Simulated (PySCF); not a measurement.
C₂Si, SMILES [C][C][Si] (connectivity only; charge and spin as stated), neutral, multiplicity 1. Heavy atoms are numbered as in [Si:1][C:2][C:3].

Coordinates come from a PBE0-D3(BJ)/def2-TZVP optimisation. The geometry has at least one imaginary mode, so it is a saddle point at that level.

Computed with B3LYP/def2-TZVPD (PySCF).

ESP charges are fitted to the potential on shells at 1.4 to 2.0 van der Waals radii. Atomic charges (e), one atom of each kind:

```tsv
atom	ESP fit	meta-Löwdin	IAO
Si1	0.20	0.53	0.61
C2	0.28	-0.45	-0.54
C3	-0.48	-0.07	-0.07
```
